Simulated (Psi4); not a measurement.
Psi4 input (wB97X-D/6-31G*):

```
memory 1500 MB

molecule {
0 2
C    -1.58664186    0.37584990    0.12315250
C    -1.20105588   -1.08023296   -0.25381804
C     0.32611411   -1.07369064   -0.44818871
C     0.81190637    0.10471824    0.42597829
C    -0.26821345    1.17066010    0.13285936
N     2.15240555    0.52581073    0.17060590
H    -2.05129711    0.40243011    1.10961106
H    -2.30460105    0.80723904   -0.57457277
H    -1.47707852   -1.76598344    0.54822265
H    -1.71367993   -1.42424801   -1.15229051
H     0.58202676   -0.86048649   -1.49061163
H     0.80261963   -2.01520309   -0.17751167
H     0.73728716   -0.18780989    1.47957011
H    -0.25634316    1.98374311    0.85778995
H    -0.07025835    1.60272856   -0.85290100
H     2.19183000    0.79308712   -0.82144788
symmetry c1
no_reorient
no_com
}

set {
  basis 6-31G*
  reference uks
  scf_type pk
  dft_radial_points 99
  dft_spherical_points 590
  e_convergence 1e-8
  d_convergence 1e-7
  maxiter 150
}

e = energy('wb97x-d')
print_out(f'\nFINAL {e:.10f} DIPOLE {variable("CURRENT DIPOLE")[0]:.6f} {variable("CURRENT DIPOLE")[1]:.6f} {variable("CURRENT DIPOLE")[2]:.6f}\n')
```

From the output:

```
      57A      0.960132    58A      0.964763    59A      0.971553
      60A      0.974471    61A      0.992992    62A      1.003135
      63A      1.034919    64A      1.036883    65A      1.055196
      66A      1.066679    67A      1.075341    68A      1.079854
      69A      1.320490    70A      1.368302    71A      1.401850
      72A      1.424799    73A      1.484950    74A      1.673765
      75A      1.718395    76A      1.782549    77A      1.789855
      78A      1.857414    79A      1.878015    80A      1.900190
      81A      1.920676    82A      2.005709    83A      2.010136
      84A      2.045974    85A      2.065528    86A      2.095031
      87A      2.115663    88A      2.177452    89A      2.198177
      90A      2.241036    91A      2.274955    92A      2.297954
      93A      2.368194    94A      2.438631    95A      2.438678
      96A      2.471928    97A      2.564112    98A      2.622548
      99A      2.655438   100A      2.717369   101A      2.719857
     102A      2.771052   103A      2.905694   104A      2.950795
     105A      3.834981   106A      4.272758   107A      4.371551
     108A      4.390609   109A      4.689508   110A      4.707308

    Final Occupation by Irrep:
              A
    DOCC [    23 ]
    SOCC [     1 ]
    NA   [    24 ]
    NB   [    23 ]

  @UKS Final Energy:  -251.16241021805158

   => Energetics <=

    Nuclear Repulsion Energy =            244.6125272541261779
    One-Electron Energy =                -822.1571193405113718
    Two-Electron Energy =                 352.1277423335672552
    DFT Exchange-Correlation Energy =     -25.7363425449534766
    Empirical Dispersion Energy =          -0.0092179202801764
    VV10 Nonlocal Energy =                  0.0000000000000000
    Total Energy =                       -251.1624102180515479

  UHF NO Occupations:
  HONO-2 :   22  A 1.9994496
  HONO-1 :   23  A 1.9991437
  HONO-0 :   24  A 1.0000000
  LUNO+0 :   25  A 0.0008563
  LUNO+1 :   26  A 0.0005504
  LUNO+2 :   27  A 0.0003500
  LUNO+3 :   28  A 0.0001642

Computation Completed

Properties will be evaluated at   0.000000,   0.000000,   0.000000 [a0]

Properties computed using the SCF density matrix

 Multipole Moments:

 ------------------------------------------------------------------------------------
     Multipole            Electronic (a.u.)      Nuclear  (a.u.)        Total (a.u.)
 ------------------------------------------------------------------------------------

 L = 1.  Multiply by 2.5417464519 to convert [e a0] to [Debye]
 Dipole X            :         -0.7851924            0.0000000           -0.7851923
 Dipole Y            :         -0.0952965           -0.0000001           -0.0952966
 Dipole Z            :         -0.4350457            0.0000000           -0.4350457
 Magnitude           :                                                    0.9027033

 ------------------------------------------------------------------------------------

FINAL -251.1624102181 DIPOLE -0.785192 -0.095297 -0.435046

*** Psi4 exiting successfully. Buy a developer a beer!
```

The geometry given is a B3LYP-D3(BJ)/def2-TZVP minimum.
